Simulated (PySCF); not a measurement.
# PAt: from constants to spectrum

UHF-CCSD(T) constants of PAt, triplet, unpaired electrons π ↑↑ (PySCF, spin-free X2C with a Gaussian nucleus, basis sets P x2c-TZVPPall, At x2c-TZVPPall; masses 30.9738 and 209.9871 u):

| Quantity | Value |
| --- | --- |
| ωe | 336.3 cm⁻¹ |
| ωexe | 0.971 cm⁻¹ |
| Be | 0.10073 cm⁻¹ |
| αe | 0.000431 cm⁻¹ |
| De to P + At | 1.98 eV |

Problem. What force constant and bond length do these constants imply?

Solution. Reduced mass μred = 26.992 u; k = 5.8918×10⁻⁷·μred·ωe² (u, cm⁻¹, mdyn/Å) = 1.80 mdyn/Å; Re = √(16.8576/(μred·Be)) (u, cm⁻¹, Å) = 2.490 Å.

Problem. Estimate the centrifugal constant D from the Kratzer relation and find the Dunham coefficient a1.

Solution. D = 4Be³/ωe² = 3.61e-08 cm⁻¹; a1 = −1 − αeωe/(6Be²) = -3.38.

Correlated steps freeze 39 core orbitals. These are scalar-relativistic numbers at best; spin–orbit coupling would shift them, the dissociation energy most. The state is the lowest determinant that a PBE0 search found; another state may lie lower at other levels.
